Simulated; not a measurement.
A geometry optimisation was started from the structure below. W(O)3 (intended: bonds W1–O2, W1–O3, W1–O4), positions of W1 and O4 exchanged.

```xyz
4

W     -1.0252     1.1843    -0.7384
O      1.5514    -0.3503    -0.6851
O     -0.5262    -0.8340     1.4235
O      0.0000     0.0000     0.0000
```
Charge 0, spin multiplicity 3.

### Question
Does this structure survive relaxation with PBE/def2-TZVP with def2 ECPs, unrestricted, and what comes out?

### Answer
After 21 energy evaluations the energy has fallen by 1012.4 kJ/mol and it rearranges. Against the start: Newly counted as bonds: W1–O2 (3.00 → 1.71 Å), W1–O3 (3.00 → 1.92 Å), O3–O4 (1.73 → 1.45 Å). The end point (Cs): minimum.

Final geometry:
Distances (Å): W1–O2 1.712, W1–O3 1.923, W1–O4 1.924, O3–O4 1.454; angles (°): O2–W1–O3 121.8, O2–W1–O4 121.9, O3–W1–O4 44.4, W1–O3–O4 67.8, W1–O4–O3 67.8.

Another start of this set ends 227.8 kJ/mol lower at this level (the intended structure, bonds W1–O2, W1–O3, W1–O4; C3v). At the end point <S²> = 2.03. The run left the plane of its flat start without a push: numerical noise or an electronic solution of lower symmetry broke it. Spin–orbit coupling is left out, which matters for heavy atoms. The multiplicity was held at 3; other spin states were not compared, and one may lie lower. Bonds are judged by distance (1.2 times the sum of covalent radii, 1.32 for bridging hydrogen, 1.5 where pieces are held stiffly; atoms across a flat four-ring of two O, N, S or halogen bridges, and doubly bridged s-block atoms, are not joined).
